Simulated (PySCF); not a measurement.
# Solvent effects on NMR parameters

Molfile (atoms numbered from 1):
```
C5H12Si
     RDKit          3D

 18 17  0  0  0  0  0  0  0  0999 V2000
   -1.8992    1.5669   -0.5086 C   0  0  0  0  0  0  0  0  0  0  0  0
   -1.0198    0.3720   -0.2951 C   0  0  0  0  0  0  0  0  0  0  0  0
   -1.3655   -0.5241    0.8664 C   0  0  0  0  0  0  0  0  0  0  0  0
    0.0213    0.1147   -1.1048 C   0  0  0  0  0  0  0  0  0  0  0  0
    0.9795   -1.0248   -0.9655 C   0  0  0  0  0  0  0  0  0  0  0  0
    2.5205   -0.4966    0.0006 Si  0  0  0  0  0  4  0  0  0  0  0  0
   -2.9485    1.2631   -0.6666 H   0  0  0  0  0  0  0  0  0  0  0  0
   -1.8967    2.2238    0.3784 H   0  0  0  0  0  0  0  0  0  0  0  0
   -1.5809    2.1624   -1.3761 H   0  0  0  0  0  0  0  0  0  0  0  0
   -1.6142   -1.5453    0.5317 H   0  0  0  0  0  0  0  0  0  0  0  0
   -2.2314   -0.1431    1.4259 H   0  0  0  0  0  0  0  0  0  0  0  0
   -0.5277   -0.6148    1.5768 H   0  0  0  0  0  0  0  0  0  0  0  0
    0.2220    0.8167   -1.9226 H   0  0  0  0  0  0  0  0  0  0  0  0
    1.3117   -1.3882   -1.9522 H   0  0  0  0  0  0  0  0  0  0  0  0
    0.5291   -1.8853   -0.4448 H   0  0  0  0  0  0  0  0  0  0  0  0
    3.4964   -1.6271    0.1123 H   0  0  0  0  0  0  0  0  0  0  0  0
    3.1944    0.6443   -0.6919 H   0  0  0  0  0  0  0  0  0  0  0  0
    2.1392   -0.0576    1.3778 H   0  0  0  0  0  0  0  0  0  0  0  0
  1  2  1  0
  2  3  1  0
  2  4  2  3
  4  5  1  0
  5  6  1  0
  1  7  1  0
  1  8  1  0
  1  9  1  0
  3 10  1  0
  3 11  1  0
  3 12  1  0
  4 13  1  0
  5 14  1  0
  5 15  1  0
  6 16  1  0
  6 17  1  0
  6 18  1  0
M  END
```

GIAO PBE0/pcSseg-1 in PySCF on one PBE0-D3(BJ)/def2-SVP conformer, non-relativistic, equivalent nuclei averaged. Solvents enter as an IEF-PCM continuum (cyclohexane with ε = 2.0, chloroform with ε = 4.7) around the gas-phase geometry. Shifts are referred to TMS computed in the same medium.

Gas phase, δ in ppm: C2 138.4, C4 128.3, C1 29.1, C3 17.9, C5 11.6, Si6 -73.3, H13 5.47, H16/H17/H18 3.79, H7/H8/H9 1.78, H10/H11/H12 1.64, H14/H15 1.52. Dipole moment 0.80 D.

(1) How does each δ change in the continuum?

(2) Which nuclei move most (in ppm), and what does the model miss?

Results:

(1) 
```
      atoms                                  environment  Δδ, cyclohexane  Δδ, chloroform
         C2              fully substituted alkene carbon             +1.1            +2.0
         C4                                    alkene CH             +0.2            +0.4
         C1                        allylic methyl carbon             +0.1            +0.2
         C3                        allylic methyl carbon             +0.2            +0.5
         C5                 allylic sp3 CH2 bonded to Si             +0.2            +0.3
        Si6                     silicon bonded to C, 3 H             +0.2            +0.3
        H13                     hydrogen on an alkene CH            +0.03           +0.05
H16/H17/H18            hydrogen on a silicon bonded to C            -0.03           -0.06
   H7/H8/H9         hydrogen on an allylic methyl carbon            +0.01           +0.03
H10/H11/H12         hydrogen on an allylic methyl carbon            +0.02           +0.04
    H14/H15  hydrogen on an allylic sp3 CH2 bonded to Si            +0.06           +0.10
```

Changes are relative to the gas phase. The dipole moment becomes 0.87 D in cyclohexane, 0.93 D in chloroform.

(2) C2 (fully substituted alkene carbon, +2.0 ppm) in chloroform. A continuum only polarises the solute; specific hydrogen bonds, the anisotropy of aromatic solvents and changes of geometry or conformer are outside it.

Cost: 3 timed runs behind this (PBE0/pcSseg-1 NMR shielding; inputs of 18 atoms) took 20 to 56 s of wall time each, on one thread (processor not recorded).
